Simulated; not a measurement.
Reactions of AlH₆PSi (`[AlH2][SiH2]P`).

Isolated molecules relaxed with PBE0-D4/def2-TZVP; ΔE leaves out vibrations. CCSD(T)/CBS is the MP2 limit (def2-TZVPP, def2-QZVPP) plus CCSD(T) − MP2 in def2-TZVPP, frozen cores. This one scheme is used for every species. For Ga, Se outer-core shells are correlated without core-valence functions, which leaves a few kJ/mol of doubt a bond. Scalar relativity is left out up to krypton. One conformer a species, not always the lowest. Close contacts that the SMILES don't draw, and that count in the energies: Al···F 2.01 Å in `FC[SiH2][NH][AlH2]`.

```
                                                           reaction  HF/CBS(def2) (kJ/mol)  CCSD(T)/CBS(def2) (kJ/mol)
       `[AlH2][SiH2]P` + `CC(N)=S` → `CC(=S)[NH][AlH2]` + `[SiH3]P`                    -92                         -89
   `[AlH2][SiH2]P` + `N[SiH2]CF` → `FC[SiH2][NH][AlH2]` + `[SiH3]P`                   -130                        -129
                 `[AlH2][SiH2]P` + H₂Se → `P[SiH2][SeH]` + `[AlH3]`                    -61                         -56
`[AlH2][SiH2]P` + `[SiH3][GaH2]` → `[AlH2][SiH2][SiH2][GaH2]` + PH₃                      8                          -4
```

Largest T1 diagnostic: 0.017, for `CC(=S)[NH][AlH2]`.

Wall times of runs on species here (3 to 12 atoms): PBE0-D4/def2-TZVPP single point (12 runs), 0.35 to 6 s each; PBE0-D4/def2-TZVP vibrational analysis (10 runs), 4.5 s to 3.9 min each. They ran on 2 to 4 threads of various AMD EPYC, Arm Neoverse and Intel Xeon processors (where recorded). Some hosts were shared with other jobs. The program was a development build.
